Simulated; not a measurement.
input.yaml

```yaml
crystal:
  periodic: [false, false, false]
  atoms:
    - { symbol: F, position_ang: [-2.6074, 0.8492, 0.3866] }
    - { symbol: C, position_ang: [-1.4729, 1.1366, 0.9588] }
    - { symbol: C, position_ang: [-0.3775, 0.5512, 0.5438] }
    - { symbol: O, position_ang: [-0.25, -0.336, -0.4829] }
    - { symbol: Si, position_ang: [1.0964, -1.0752, -0.9775] }
    - { symbol: H, position_ang: [-1.5685, 1.8685, 1.7627] }
    - { symbol: H, position_ang: [0.6292, 0.7598, 1.0426] }
    - { symbol: H, position_ang: [0.8806, -1.9725, -2.1018] }
    - { symbol: H, position_ang: [1.6821, -1.8087, 0.2188] }
    - { symbol: H, position_ang: [-0.71622, -0.53097, -1.33421] }
basis:
  gaussian: { orbitals: def2-SVP }
hamiltonian:
  xc: pbe
  dispersion: d4
relax:
  f_tol: 0.02
  max_steps: 50
output:
  orbitals: {}
```

Run as:

```bash
$ dft run input.yaml --threads 2 --pin off --max-ram 3072MiB --backend cpu --events-out ev --progress --plain --runs-dir out
```

Hardware: 2 threads of Arm Neoverse V2, on a shared host.

Problem. Roughly how long does this run take, and how much memory?

Solution. 40 s, with a peak of 0.14 GiB, for 24 ionic steps.
